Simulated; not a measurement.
Calculated with an electronic-structure code (gas phase, PBE0-D4/def2-TZVP geometries, no zero-point term in ΔE). CCSD(T)/CBS adds triple-zeta CCSD(T) − MP2 to the extrapolated MP2 energy (def2 sets, frozen cores). DFT in def2-TZVPP. B3LYP here is the variant with VWN-RPA as its local correlation; programs differ in this. Scalar relativity is left out up to krypton. Each species was taken in one conformer, which may not be the lowest.

Reaction (redistribution): `C[SiH2][B](C)[AlH2]` + `C[NH][ZnH]` → `C[SiH2][NH][ZnH]` + `C[B](C)[AlH2]`

| level | ΔE (kJ/mol) |
| --- | --- |
| PBE0-D4 | -163.4 |
| B3LYP-D4 | -169.7 |
| B2PLYP | -175.8 |
| PBE | -154.2 |
| PBE0 | -163.3 |
| HF/def2-TZVPP | -184.8 |
| CCSD/def2-TZVPP | -175.8 |
| HF/CBS(def2) | -186.0 |

Problem. What does CCSD(T)/CBS give? (An estimate is asked.)

Solution. The calculation gave: -176.5 kJ/mol. The listed levels differ from it by 13.1, 6.8, 0.7, 22.3, 13.2, -8.3, 0.7, -9.5 kJ/mol.

Largest T1 diagnostic among the species: 0.015.

From PBE to PBE0 (25 % exact exchange), in def2-TZVPP and without D4, ΔE moves by −9.1 kJ/mol.

Wall-clock times of runs on species here (8 to 15 atoms): PBE0-D4/def2-TZVPP single point (4 runs), 1.6 to 4.5 s each; CCSD(T)/def2-TZVPP single point (2 runs), 9.5 to 18 min each. They ran on 2 to 4 threads of various Arm Neoverse and Intel Xeon processors. The hosts were shared, so the times are rough. The program was a development build.
